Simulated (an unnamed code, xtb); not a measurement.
One start, two levels: [Cl4HSi2]+ (intended: bonds 4 Cl–Si, 1 H–Si, 1 Si–Si), flat 2D drawing taken as the geometry.

```xyz
7

Cl    -1.6623    -1.3037     1.9836
Si    -0.0197    -0.8526     0.8189
Cl     1.7317    -1.9195     1.0475
Si    -0.1286     0.6655    -0.5746
Cl    -0.2375     2.1836    -1.9680
Cl     1.8309     0.3100    -1.1151
H     -1.5145     0.9170    -0.1923
```
Charge +1, spin multiplicity 1.

With GFN2-xTB as run in xtb 6.7.1 the first stationary point (very flat minimum (lowest mode 4i cm⁻¹; its symmetry is not resolved)) lies 68.5 kcal/mol below the start; the intended bonds are there; point group C1.

Problem. What does PBE0/def2-TZVP, restricted as run in the unnamed code give from the same start?

Solution. A different structure: the first stationary point (very flat minimum (lowest mode 3i cm⁻¹; its symmetry is not resolved)) lies 47.6 kcal/mol below the start; it ends as a complex of Cl2HSi + Cl2Si (closest contact Si2···H7 2.4 Å, total charge +1); point group C2v.
Distances (Å): Cl1–Si2 2.032, Si2–Cl3 2.032, Si4–Cl5 1.965, Si4–Cl6 1.965, Si4–H7 1.535; angles (°): Cl1–Si2–Cl3 106.2, Cl5–Si4–Cl6 117.6, Cl5–Si4–H7 121.2, Cl6–Si4–H7 121.2; closest contact between the pieces: Si2···H7 2.43. GFN2-xTB: The run left the plane of its flat start without a push: numerical noise or an electronic solution of lower symmetry broke it.
PBE0: Another start of this set ends 40.9 kcal/mol lower at this level (the intended structure, bonds 4 Cl–Si, 1 H–Si, 1 Si–Si; C1).
PBE0: Which piece holds the charge is not read from the run.
PBE0: Distances between the pieces and their soft modes are only loosely converged. Bonds are judged by distance (1.2 times the sum of covalent radii, 1.32 for bridging hydrogen, 1.5 where pieces are held stiffly; atoms across a flat four-ring of two O, N, S or halogen bridges, and doubly bridged s-block atoms, are not joined).
